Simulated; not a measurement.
`CBNBN` + `CC1N[SiH2]1` → `NBC1N[SiH2]1` + `CBNC`  (redistribution)

Program: an electronic-structure code. Geometries: PBE0-D4/def2-TZVP. ΔE: electronic, gas phase. CCSD(T)/CBS is the MP2 limit (def2-TZVPP, def2-QZVPP) plus CCSD(T) − MP2 in def2-TZVPP, frozen cores. Functionals use def2-TZVPP. Each species was taken in one conformer, which may not be the lowest.

| level | ΔE (kcal/mol) |
| --- | --- |
| PBE0-D4 | 22.7 |
| ωB97M-V | 23.5 |
| B2PLYP | 23.4 |
| CCSD(T)/def2-TZVPP | 23.3 |

**Question.** What does CCSD(T)/CBS give? (Estimate.)

**Answer.** The program gave: +23.6 kcal/mol. The listed levels differ from it by -0.9, -0.1, -0.2, -0.3 kcal/mol.

Largest T1 diagnostic among the species: 0.013.

In def2-TZVPP, CCSD(T) changes the Hartree–Fock value by −2.2 kcal/mol (the triples alone add −0.4 kcal/mol) and MP2 changes it by −1.6 kcal/mol. From PBE to PBE0 (25 % exact exchange), in def2-TZVPP and without D4, ΔE moves by +1.1 kcal/mol.

CCSD(T)/CBS has its own doubt, a few kJ/mol and more with outer-core shells, so smaller differences from it don't rank the levels.

Wall-clock times of runs on species here (11 to 13 atoms): PBE0-D4/def2-TZVPP single point (4 runs), 2.4 to 4.2 s each; PBE0-D4/def2-TZVP vibrational analysis (3 runs), 87 s to 3.3 min each. They ran on 2 to 4 threads of Arm Neoverse V1 or Arm Neoverse V2 (where recorded). Some hosts were shared, and the program was a development build.
